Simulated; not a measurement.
Reactions of `Cl[SiH2]C[SiH2]Cl`.

Gas-phase electronic energies from the program, PBE0-D4/def2-TZVP geometries. CCSD(T)/CBS is the MP2 limit (def2-TZVPP, def2-QZVPP) plus CCSD(T) − MP2 in def2-TZVPP, frozen cores. DFT in def2-TZVPP. For Ga, Se outer-core shells are correlated without core-valence functions, which leaves a few kJ/mol of doubt a bond. Scalar relativity is left out up to krypton. One conformer a species, not always the lowest. Close contacts that the SMILES don't draw, and that count in the energies: Ga···Cl 2.78 Å in `Cl[SiH2][CH2][GaH2]`.

| reaction | PBE0-D4 (eV) | HF/CBS(def2) (eV) | B2PLYP (eV) | CCSD(T)/CBS(def2) (eV) |
| --- | --- | --- | --- | --- |
| `Cl[SiH2]C[SiH2]Cl` + `FCS` → `FCS[SiH2]Cl` + `C[SiH2]Cl` | -0.55 | -0.50 | -0.53 | -0.52 |
| `Cl[SiH2]C[SiH2]Cl` + `[GaH2][SeH]` → `Cl[SiH2][SeH]` + `Cl[SiH2][CH2][GaH2]` | 0.57 | 0.80 | 0.64 | 0.55 |
| `Cl[SiH2]C[SiH2]Cl` + `BN[SiH3]` → `BN([SiH3])[SiH2]Cl` + `C[SiH2]Cl` | -0.42 | -0.52 | -0.46 | -0.48 |
| `Cl[SiH2]C[SiH2]Cl` + `C=C[SiH](N)Cl` → `C=C[SiH](Cl)N[SiH2]Cl` + `C[SiH2]Cl` | -0.57 | -0.69 | -0.62 | -0.61 |

Largest T1 diagnostic: 0.012, for `BN[SiH3]`.

Wall times of runs on species here: PBE0-D4/def2-TZVP vibrational analysis (8 runs), 32 s to 2.9 min each. They ran on 2 to 4 threads of Arm Neoverse V1 or Arm Neoverse V2 (where recorded), plus one NVIDIA H100 GPU for one of the runs. Some shared hosts and GPUs; development build.
